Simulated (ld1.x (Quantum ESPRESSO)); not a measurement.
**zirconium: TM pseudisation with PW91, scalar-relativistic reference atom.**

The input file (ld1.x (Quantum ESPRESSO) 7.5):

```
&input
   title='Zr', zed=40., rel=1, dft='PW91', iswitch=3,
   config='[Kr] 4d2 5s1.5 5p0',
   nld=3, rlderiv=3.05, eminld=-5.0, emaxld=5.0, deld=0.02
 /
 &inputp
   pseudotype=2, tm=.true., lloc=0,
   nlcc=.false.,
   file_pseudopw='Zr.UPF', file_wfcaegen='ae.wfc', file_wfcncgen='nc.wfc', file_beta='beta', file_chi='chi'
 /
3
4P  2  1   6.00   0.00  1.50  1.50  0.0
4D  3  2   2.00   0.00  0.50  0.50  0.0
5S  1  0   1.50   0.00  2.80  2.80  0.0
 &test
   configts(1)='4p6 4d2 5s1.5 5p0'
 /
```

Command:

```bash
ld1.x < Zr.in > Zr.out
```

The program printed (shortened: banner, matrices, multipoles, cross overlaps and the repeated all-electron block are left out):

```
[... start of the log left out ...]
       Warning: n=3, l=1 expected 1 nodes, found 2
       Setting wfc to zero for this iteration
       (This warning will only be printed once per wavefunction)

     Computing logarithmic derivative in   3.05687
     Computing the partial wave expansion
       no projector for channel:   0
     R is outside the sphere for l=    1 j= 0.00
     R is outside the sphere for l=    2 j= 0.00

     ---------------------- Testing the pseudopotential ----------------------

     Zr
     scalar relativistic calculation

     atomic number is 40.00   valence charge is 10.00
     dft =PW91   lsd =0 sic =0 latt =0  beta=0.20 tr2=1.0E-14
     mesh =1225 r(mesh) = 100.59681 xmin = -7.00 dx = 0.01250

     n l     nl             e AE (Ry)        e PS (Ry)    De AE-PS (Ry)
     2 1     4P   1( 6.00)       -2.62383       -0.78715       -1.83668  !
     3 2     4D   1( 2.00)       -0.49327       -0.49327        0.00000
     1 0     5S   1( 1.50)       -0.52664       -0.00000       -0.52664  !
     3 1     5P   1( 0.00)       -0.28043       -0.28043        0.00000

     eps = 2.3E-01  iter =201

     Etot =   -7198.167720 Ry,   -3599.083860 Ha,  -97936.061047 eV
     Etotps =    -7.188685 Ry,      -3.594342 Ha,     -97.807041 eV

     Ekin =       3.384937 Ry,       1.692468 Ha,      46.054413 eV
     Encl =     -10.984115 Ry,      -5.492057 Ha,    -149.446492 eV
     Ehrt =       1.897318 Ry,       0.948659 Ha,      25.814323 eV
     Ecxc =      -1.486825 Ry,      -0.743413 Ha,     -20.229285 eV

     ---------------------- End of pseudopotential test ----------------------
```

The run took about 3.7 s on one core of a shared server CPU.
